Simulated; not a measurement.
Reaction (cleavage of the Al–Si bond): `CB(F)[SiH2][AlH2]` + `NBO` → `OB[NH][AlH2]` + `CB(F)[SiH3]`

Calculated with an electronic-structure code (gas phase, PBE0-D4/def2-TZVP geometries, no zero-point term in ΔE). CBS: MP2 limit from def2 TZ/QZ plus the TZ coupled-cluster correction, frozen cores. This one scheme is used for every species. Functionals use def2-TZVPP. Each species was taken in one conformer, which may not be the lowest.

`CB(F)[SiH2][AlH2]`:

```xyz
12

C     0.614    1.842   -0.759
B     0.340    1.001    0.525
F    -0.095    1.636    1.614
Si    0.559   -1.017    0.638
Al   -1.583   -2.033    0.005
H     0.051    2.779   -0.781
H     0.441    1.284   -1.681
H     1.681    2.103   -0.758
H     1.585   -1.452   -0.359
H     0.995   -1.459    1.993
H    -2.085   -1.902   -1.498
H    -2.503   -2.783    1.060
```

`NBO`:

Z-matrix (Å, degrees):
```
N
B 1 1.397
H 1 1.003 2 122.7
H 1 1.006 2 122.6 3 -180.0
O 2 1.371 1 118.7 3 -180.0
H 2 1.202 1 119.9 3 -0.0
H 5 0.957 2 112.5 1 -180.0
```

`OB[NH][AlH2]`:

Z-matrix (Å, degrees):
```
B
N 1 1.428
O 1 1.364 2 123.1
H 1 1.199 2 120.7 3 -180.0
Al 2 1.788 1 128.4 3 -0.0
H 2 1.010 1 113.2 3 180.0
H 3 0.963 1 114.3 2 0.0
H 5 1.578 2 120.2 1 180.0
H 5 1.587 2 115.5 1 -0.0
```

`CB(F)[SiH3]`:

Z-matrix (Å, degrees):
```
C
B 1 1.557
H 1 1.096 2 109.9
H 1 1.092 2 113.7 3 122.6
H 1 1.096 2 109.8 3 -114.9
F 2 1.332 1 118.9 3 -123.0
Si 2 2.045 1 124.9 3 57.2
H 7 1.490 2 110.4 1 -122.3
H 7 1.490 2 110.2 1 118.7
H 7 1.489 2 111.8 1 -1.7
```

(1) Is it downhill or uphill in electronic energy at CCSD(T)/CBS, and by how much? (An estimate is asked.)

(2) What do these levels give: PBE-D4, r2SCAN-D4, PBE0-D4, B2PLYP, PBE, r2SCAN, CCSD/def2-TZVPP, CCSD(T)/def2-TZVPP, HF/def2-QZVPP, SCS-MP2/def2-QZVPP, HF/CBS(def2), MP2/CBS(def2)? (Best estimate.)

Largest T1 diagnostic among the species: 0.014.

Results:

(1) The calculation gave: Downhill: ΔE = -73.3 kJ/mol.

(2) The program gave: PBE-D4 -52.6, r2SCAN-D4 -66.4, PBE0-D4 -56.3, B2PLYP -76.3, PBE -52.2, r2SCAN -66.5, CCSD/def2-TZVPP -75.0, CCSD(T)/def2-TZVPP -74.0, HF/def2-QZVPP -84.9, SCS-MP2/def2-QZVPP -83.2, HF/CBS(def2) -85.1, MP2/CBS(def2) -80.4 kJ/mol.

From PBE to PBE0 (25 % exact exchange), in def2-TZVPP and without D4, ΔE moves by −4.1 kJ/mol.

Wall times of runs on species here (7 to 12 atoms): PBE-D4/def2-TZVPP single point (4 runs), 1.5 to 3.3 s each on 2 to 4 threads; PBE0-D4/def2-TZVPP single point (4 runs), 1.8 to 3.4 s each on 2 to 4 threads; CCSD(T)/def2-QZVPP single point, 6.5 s on one NVIDIA H100 GPU, with 2 threads; MP2/def2-QZVPP single point (3 runs), 18 to 56 s each on 2 to 4 threads; CCSD(T)/def2-TZVPP single point (4 runs), 18 s to 2.4 min each on 2 to 4 threads; PBE0-D4/def2-TZVP vibrational analysis (3 runs), 62 s to 2.4 min each on 2 threads. The processor was Arm Neoverse V2 (where recorded). Some hosts and some GPUs were shared with other jobs. The program was a development build.
